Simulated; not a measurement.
Ideal-gas functions of `[SiH3][SiH2][TeH]` at 600 K and 1 bar, from a frequency run at PBE0-D4/def2-TZVP.

Molar mass 189.82 g/mol, point group Cs (symmetry number 1), electronic degeneracy 1, moments of inertia 62.87, 441.338, 492.441 u Å². Harmonic wavenumbers (cm⁻¹, unscaled): 46, 84, 114, 322, 354, 435, 463, 543, 579, 657, 728, 872, 930, 935, 943, 2148, 2209, 2218, 2218, 2230, 2234.

Use S(trans) = R[1.5 ln M + 2.5 ln T − 1.1517]; rotational temperatures θ = 24.2544 K / I; S(rot) = R[ln(√π/σ · √(T³/θAθBθC)) + 1.5]; for each mode x = 1.438777 ν̃/T, S = R[x/(eˣ − 1) − ln(1 − e⁻ˣ)] and H = RT x/(eˣ − 1); 1 cm⁻¹ = 0.0119627 kJ/mol; R = 8.31446 J/(mol·K).

Q: By hand: the entropy, in J/(mol·K).

A: Translation 188.8. Rotation: θ = 0.3858, 0.055, 0.0493 K, giving 125.5. Vibration, mode by mode: 26.65, 21.65, 19.12, 10.67, 9.92, 8.33, 7.86, 6.68, 6.22, 5.34, 4.66, 3.55, 3.18, 3.15, 3.10, 0.30, 0.26, 0.26, 0.26, 0.25, 0.25, in all 141.7. Electronic 0.0. Sum 456.0 J/(mol·K).

Q: By hand: H − E and G − E in kJ/mol, counted from the electronic energy.

A: Zero-point energy ½ × 21262 × 0.0119627 = 127.2; thermal vibration 40.5; translation, rotation and pV give 4 RT = 20.0. H − E = 187.7 kJ/mol, and G − E = 187.7 − 600 × 456.0/1000 = -85.9 kJ/mol.

Vibration gives 31 % of the entropy, 67.4 J/(mol·K) of it from the modes under 150 cm⁻¹: soft modes count most, and the harmonic formula is weakest for them.

Wall-clock times of runs on this molecule (9 atoms): PBE0-D4/def2-TZVP relaxation, 33 s; PBE0-D4/def2-TZVP vibrational analysis, 3.1 min. They ran on 2 threads of Arm Neoverse V1. The hosts were shared with other jobs. The program was a development build.
